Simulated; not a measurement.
Consider the formal exchange of groups at a Zn–Al bond: `[NH2][Zn][AlH][F]` + CH₄ → `[CH3][Zn][NH2]` + `[F][AlH2]`.

Gas-phase electronic energies from the program, PBE0-D4/def2-TZVP geometries. CCSD(T)/CBS is the MP2 limit (def2-TZVPP, def2-QZVPP) plus CCSD(T) − MP2 in def2-TZVPP, frozen cores. This one scheme is used for every species. DFT in def2-TZVPP. Scalar relativity is left out up to krypton. Each species was taken in one conformer, which may not be the lowest.

```tsv
species	RPA@PBE/def2-TZVPP energy (Eh)
`[NH2][Zn][AlH][F]`	-2176.93941
CH₄	-40.56347
`[CH3][Zn][NH2]`	-1874.32067
`[F][AlH2]`	-343.16361
```

Q: Work out ΔE.

A: ΔE = (-1874.32067) + (-343.16361) − (-2176.93941) − (-40.56347) = 0.01860 Eh = +11.7 kcal/mol. CCSD(T)/CBS gives +13.2 kcal/mol.

Largest T1 diagnostic among the species: 0.016.

Leaving LDA and LC-ωPBE aside and taking each functional with its dispersion term where it has one, the values, not all of them listed here, spread over 2.2 kcal/mol, from B97M-V to PBE-D4. LDA lies −1.7 kcal/mol from PBE without D4. In def2-TZVPP, CCSD(T) changes the Hartree–Fock value by −3.1 kcal/mol (the triples alone add −0.3 kcal/mol) and MP2 by −5.2 kcal/mol.

Wall-clock times of runs on species here (4 to 8 atoms): CCSD(T)/def2-TZVPP single point (2 runs), 0.55 to 0.6 s each; PBE0-D4/def2-TZVP vibrational analysis (4 runs), 1.7 s to 2.5 min each. They ran on 2 to 4 threads of Arm Neoverse V1 or Arm Neoverse V2 (where recorded). Some hosts were shared, so the times are rough. The program was a development build.
